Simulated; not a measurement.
Born–Oppenheimer molecular dynamics of C₃H₁₀BClSi (16 atoms, charge 0, multiplicity 1). It starts from a relaxed structure.

The calculation used RKS BHLYP-D4/STO-3G.

| Property | Result |
| --- | --- |
| ensemble | NVT, Langevin thermostat |
| time step | 0.25 fs |
| steps asked | 150 |
| set temperature | 500 K |
| friction | 0.01 /fs |
| seed | 589320 |

Frames 2.5 fs apart, positions in Å, forces in eV/Å.

Velocities at 0 fs (Å/ps):

```
C -8.20 -4.44 -7.84
B 5.90 -2.12 -2.46
Cl -0.13 -0.29 -0.82
Si 2.41 -1.97 2.51
C 9.60 8.27 6.54
C -10.69 -0.48 -1.76
H 4.01 1.84 25.68
H 1.45 13.95 10.46
H -38.54 6.92 -20.96
H 0.89 9.75 -7.79
H 39.78 -6.81 -35.94
H 9.14 14.47 -2.30
H -14.91 18.56 47.70
H -5.94 -2.35 22.61
H -7.43 24.38 5.25
H -3.35 -32.60 -22.96
```

```xyz
16
Properties=species:S:1:pos:R:3:forces:R:3 time_fs=0 energy_less_start_eV=0.000 T=469
C 0.344 1.922 1.099 0.00 0.00 0.00
B -0.021 0.437 1.447 0.00 -0.02 0.00
Cl -0.251 0.021 3.171 0.00 0.01 0.00
Si -0.243 -0.950 0.060 0.00 0.00 0.01
C 1.379 -1.185 -0.838 0.00 0.00 0.00
C -1.551 -0.395 -1.153 0.00 0.00 0.00
H -0.471 2.365 0.518 0.00 0.00 0.00
H 1.228 1.955 0.455 0.00 0.00 0.00
H 0.524 2.554 1.968 0.00 0.00 0.00
H -0.641 -2.201 0.635 0.00 0.00 0.00
H 1.279 -1.916 -1.638 0.00 0.00 0.00
H 1.723 -0.254 -1.284 0.00 0.00 0.00
H 2.158 -1.538 -0.166 0.00 0.00 0.00
H -2.512 -0.253 -0.664 0.00 0.00 0.00
H -1.278 0.547 -1.625 0.00 0.00 0.00
H -1.689 -1.131 -1.942 0.00 0.00 0.00
16
Properties=species:S:1:pos:R:3:forces:R:3 time_fs=2.5 energy_less_start_eV=0.365 T=324
C 0.325 1.912 1.081 0.90 0.16 0.83
B -0.006 0.429 1.442 -0.24 -0.04 0.10
Cl -0.253 0.020 3.166 0.05 0.03 -0.02
Si -0.237 -0.954 0.067 -0.29 0.59 -1.29
C 1.403 -1.168 -0.823 0.12 -1.28 -1.17
C -1.579 -0.399 -1.160 0.65 0.12 -0.70
H -0.480 2.382 0.569 -0.96 0.10 -1.34
H 1.239 1.994 0.484 -0.29 -0.04 -0.14
H 0.433 2.567 1.932 0.48 -0.06 0.71
H -0.639 -2.187 0.623 -0.11 -0.58 0.29
H 1.375 -1.922 -1.698 0.00 1.31 2.18
H 1.744 -0.229 -1.279 0.01 -0.24 0.48
H 2.116 -1.497 -0.038 -0.09 0.17 -1.11
H -2.529 -0.262 -0.618 0.30 -0.19 -0.56
H -1.294 0.594 -1.615 -0.49 -1.48 0.45
H -1.690 -1.177 -1.981 -0.05 1.43 1.29
16
Properties=species:S:1:pos:R:3:forces:R:3 time_fs=5 energy_less_start_eV=0.348 T=325
C 0.310 1.906 1.068 -0.81 1.35 0.65
B 0.004 0.423 1.436 -0.40 -0.02 0.09
Cl -0.254 0.019 3.160 0.08 0.04 -0.01
Si -0.231 -0.956 0.070 -0.58 0.35 -2.11
C 1.431 -1.155 -0.816 -0.47 -0.06 1.06
C -1.601 -0.402 -1.177 1.22 0.14 1.78
H -0.541 2.401 0.559 0.58 -0.86 -0.62
H 1.232 2.023 0.506 -0.07 -0.03 -0.55
H 0.387 2.562 1.926 0.52 -0.17 0.68
H -0.625 -2.202 0.629 -0.01 -0.30 0.15
H 1.460 -1.871 -1.643 -0.14 -0.16 0.58
H 1.773 -0.209 -1.238 0.15 -0.01 0.42
H 2.067 -1.473 0.036 0.35 0.17 -1.33
H -2.533 -0.297 -0.608 0.08 -0.12 -0.59
H -1.335 0.574 -1.595 -0.20 -0.31 -0.07
H -1.692 -1.136 -1.968 -0.28 0.00 -0.14
16
Properties=species:S:1:pos:R:3:forces:R:3 time_fs=7.5 energy_less_start_eV=0.508 T=273
C 0.292 1.910 1.053 -0.51 0.95 0.56
B 0.010 0.415 1.435 -0.41 0.34 -0.13
Cl -0.254 0.020 3.155 0.09 0.02 0.09
Si -0.221 -0.953 0.069 -0.90 -0.25 -2.39
C 1.459 -1.140 -0.805 -1.55 2.49 2.96
C -1.616 -0.402 -1.187 1.50 -1.35 3.31
H -0.575 2.368 0.514 0.98 -0.75 -0.10
H 1.229 2.036 0.497 -0.47 -0.10 -0.36
H 0.384 2.537 1.938 0.19 0.00 0.26
H -0.610 -2.224 0.637 0.15 0.28 -0.15
H 1.530 -1.839 -1.551 -0.05 -2.21 -2.21
H 1.821 -0.182 -1.173 0.05 -0.10 0.10
H 2.041 -1.448 0.041 1.27 -0.23 0.04
H -2.537 -0.360 -0.629 -0.53 0.15 -0.01
H -1.400 0.541 -1.585 0.32 1.74 -0.81
H -1.718 -1.111 -1.961 -0.13 -0.97 -1.15
16
Properties=species:S:1:pos:R:3:forces:R:3 time_fs=10 energy_less_start_eV=0.359 T=349
C 0.271 1.921 1.040 1.43 -0.72 1.78
B 0.012 0.406 1.437 -0.37 0.79 -0.51
Cl -0.255 0.027 3.150 0.10 -0.05 0.31
Si -0.216 -0.949 0.064 -0.77 -0.50 -2.13
C 1.480 -1.116 -0.779 -0.91 -0.33 -0.21
C -1.619 -0.404 -1.183 1.06 -1.10 0.48
H -0.553 2.285 0.458 -0.55 0.48 -0.46
H 1.207 2.045 0.479 -0.42 -0.17 -0.18
H 0.400 2.498 1.968 -0.37 0.24 -0.58
H -0.582 -2.237 0.628 0.12 0.45 -0.25
H 1.583 -1.907 -1.557 -0.39 1.03 0.55
H 1.866 -0.149 -1.123 -0.18 -0.47 -0.17
H 2.086 -1.428 0.044 1.09 -0.26 0.51
H -2.566 -0.417 -0.653 -0.19 0.36 0.11
H -1.445 0.588 -1.618 -0.08 -0.38 0.21
H -1.743 -1.142 -2.001 0.42 0.60 0.51
16
Properties=species:S:1:pos:R:3:forces:R:3 time_fs=12.5 energy_less_start_eV=0.577 T=278
C 0.258 1.929 1.034 0.60 -1.94 1.10
B 0.011 0.400 1.444 -0.31 1.17 -1.09
Cl -0.256 0.036 3.143 0.05 -0.16 0.74
Si -0.215 -0.941 0.054 -0.42 -0.56 -1.60
C 1.494 -1.095 -0.751 1.01 -2.01 0.17
C -1.610 -0.407 -1.181 -0.44 -0.74 -0.69
H -0.547 2.212 0.368 -0.50 0.71 0.31
H 1.163 2.035 0.452 0.46 -0.07 -0.20
H 0.384 2.476 1.968 -0.54 0.88 -0.53
H -0.555 -2.244 0.599 0.03 0.45 -0.23
H 1.623 -1.918 -1.541 -0.65 1.93 1.18
H 1.910 -0.141 -1.093 -0.32 -0.29 -0.32
H 2.179 -1.430 0.066 -0.58 0.40 -0.67
H -2.603 -0.464 -0.683 0.87 0.52 -0.05
H -1.485 0.620 -1.637 -0.08 -1.49 0.76
H -1.749 -1.157 -2.023 0.80 1.21 1.10
16
Properties=species:S:1:pos:R:3:forces:R:3 time_fs=15 energy_less_start_eV=0.481 T=352
C 0.246 1.927 1.033 -0.93 -2.00 -1.05
B 0.009 0.400 1.448 -0.38 1.22 -1.39
Cl -0.256 0.045 3.139 0.01 -0.26 1.04
Si -0.214 -0.935 0.041 0.13 -0.24 -1.11
C 1.516 -1.084 -0.724 0.64 -0.60 1.36
C -1.601 -0.411 -1.183 0.03 -0.83 1.30
H -0.572 2.179 0.294 0.66 0.30 1.65
H 1.132 2.014 0.415 0.63 0.08 0.17
H 0.330 2.501 1.942 -0.31 1.15 -0.18
H -0.531 -2.238 0.562 -0.12 0.16 -0.08
H 1.638 -1.844 -1.479 -0.48 -0.08 -0.70
H 1.939 -0.156 -1.083 -0.22 0.36 -0.36
H 2.232 -1.426 0.052 -0.75 0.39 -0.18
H -2.586 -0.492 -0.728 0.11 0.33 0.63
H -1.529 0.575 -1.601 0.38 0.61 -0.11
H -1.702 -1.105 -1.987 0.58 -0.61 -0.98
16
Properties=species:S:1:pos:R:3:forces:R:3 time_fs=17.5 energy_less_start_eV=0.441 T=335
C 0.228 1.918 1.030 0.47 -0.50 -0.46
B 0.005 0.410 1.447 -0.51 0.64 -1.35
Cl -0.257 0.053 3.137 0.01 -0.29 1.09
Si -0.216 -0.930 0.025 0.85 0.45 -0.42
C 1.540 -1.080 -0.691 -0.73 1.77 0.28
C -1.591 -0.418 -1.177 1.13 -0.92 1.14
H -0.569 2.157 0.300 -0.01 0.34 0.86
H 1.134 2.014 0.388 -0.33 0.04 0.97
H 0.256 2.578 1.919 -0.04 0.03 -1.08
H -0.529 -2.219 0.525 -0.25 -0.37 0.16
H 1.623 -1.775 -1.469 -0.15 -1.44 -1.51
H 1.956 -0.151 -1.088 -0.47 0.10 0.10
H 2.244 -1.390 0.048 0.34 -0.38 1.00
H -2.549 -0.503 -0.730 -1.08 -0.21 0.98
H -1.555 0.559 -1.562 0.60 1.64 -0.51
H -1.622 -1.082 -1.998 0.18 -0.92 -1.26
16
Properties=species:S:1:pos:R:3:forces:R:3 time_fs=20 energy_less_start_eV=0.345 T=370
C 0.209 1.910 1.020 1.32 0.60 0.40
B -0.001 0.428 1.440 -0.76 -0.20 -0.97
Cl -0.259 0.060 3.135 0.04 -0.25 0.93
Si -0.218 -0.926 0.008 1.47 0.35 0.61
C 1.562 -1.071 -0.659 -1.10 0.10 -1.83
C -1.581 -0.429 -1.166 -0.29 0.18 -1.52
H -0.569 2.173 0.341 -1.05 0.28 -0.78
H 1.132 2.020 0.414 -0.36 0.01 0.63
H 0.186 2.652 1.833 0.32 -0.41 -0.33
H -0.544 -2.222 0.497 -0.17 -0.22 0.18
H 1.604 -1.762 -1.521 0.10 -0.07 0.88
H 1.950 -0.151 -1.083 -0.22 0.51 0.20
H 2.267 -1.359 0.102 0.12 -0.53 0.39
H -2.566 -0.527 -0.670 0.66 -0.22 -0.38
H -1.544 0.620 -1.547 0.30 -1.07 0.43
H -1.544 -1.113 -2.063 -0.38 0.95 1.16
16
Properties=species:S:1:pos:R:3:forces:R:3 time_fs=22.5 energy_less_start_eV=0.599 T=276
C 0.197 1.909 1.015 -0.96 1.46 -0.24
B -0.008 0.451 1.432 -1.10 -1.09 -0.54
Cl -0.262 0.068 3.134 0.08 -0.21 0.72
Si -0.219 -0.921 -0.007 1.91 -0.20 1.60
C 1.583 -1.062 -0.636 -0.69 -1.05 -1.24
C -1.569 -0.439 -1.162 -0.52 0.70 -1.93
H -0.603 2.214 0.342 -0.06 -0.48 -0.67
H 1.111 2.015 0.474 0.95 0.19 -0.66
H 0.135 2.705 1.738 0.53 -0.11 1.08
H -0.574 -2.231 0.479 0.06 0.26 0.07
H 1.603 -1.752 -1.533 0.41 0.38 1.78
H 1.937 -0.138 -1.058 0.09 0.83 0.09
H 2.300 -1.340 0.180 -0.99 -0.16 -1.15
H -2.549 -0.573 -0.638 1.00 0.06 -0.87
H -1.499 0.632 -1.519 -0.15 -1.58 0.56
H -1.507 -1.100 -2.081 -0.56 1.00 1.37
16
Properties=species:S:1:pos:R:3:forces:R:3 time_fs=25 energy_less_start_eV=0.527 T=240
C 0.179 1.914 1.007 -1.13 2.52 -1.16
B -0.022 0.465 1.422 -1.19 -1.44 -0.16
Cl -0.264 0.075 3.132 0.10 -0.17 0.51
Si -0.215 -0.918 -0.017 2.03 -0.25 1.82
C 1.597 -1.056 -0.619 -1.05 1.21 -0.32
C -1.555 -0.446 -1.171 0.79 -0.05 0.18
H -0.639 2.219 0.304 0.99 -0.81 -0.02
H 1.128 2.007 0.489 0.17 0.15 -0.46
H 0.110 2.748 1.703 0.48 -0.58 0.93
H -0.591 -2.221 0.459 0.11 0.12 0.19
H 1.620 -1.723 -1.468 0.55 -0.72 0.06
H 1.938 -0.091 -1.024 -0.12 -0.26 0.38
H 2.288 -1.333 0.197 -0.56 -0.22 -0.71
H -2.487 -0.603 -0.661 -0.62 0.04 -0.05
H -1.457 0.566 -1.478 -0.23 1.16 -0.29
H -1.497 -1.048 -2.046 -0.34 -0.69 -0.90
16
Properties=species:S:1:pos:R:3:forces:R:3 time_fs=27.5 energy_less_start_eV=0.485 T=249
C 0.154 1.929 0.994 1.36 1.63 -0.73
B -0.039 0.463 1.407 -1.00 -0.90 0.14
Cl -0.264 0.083 3.130 0.12 -0.17 0.29
Si -0.207 -0.916 -0.022 1.98 0.01 1.50
C 1.606 -1.043 -0.603 -2.16 2.28 -1.17
C -1.537 -0.448 -1.182 1.01 -0.10 0.21
H -0.627 2.173 0.270 0.24 -0.01 -0.43
H 1.158 2.006 0.481 -1.35 0.06 0.32
H 0.114 2.749 1.728 0.12 -0.82 0.19
H -0.606 -2.196 0.432 0.05 -0.46 0.45
H 1.653 -1.732 -1.409 0.46 -0.82 -0.91
H 1.943 -0.051 -0.972 -0.16 -0.90 0.25
H 2.256 -1.341 0.170 0.83 -0.57 1.22
H -2.458 -0.624 -0.681 -1.07 0.07 0.26
H -1.438 0.563 -1.462 -0.30 1.53 -0.43
H -1.503 -1.028 -2.065 -0.13 -0.84 -1.15
```

Of the whole run (38 fs, mean temperature of the second half 278 K): The mean temperature of the second half is 44 % below the set value. A run of 0.037 ps of so small a system gives no equilibrium averages. Limits of this set-up: minimal basis.

Time of the run: 4.9 min on 1 thread of Intel(R) Xeon(R) 6975P-C (Granite Rapids) (shared host), peak memory 0.12 GiB.
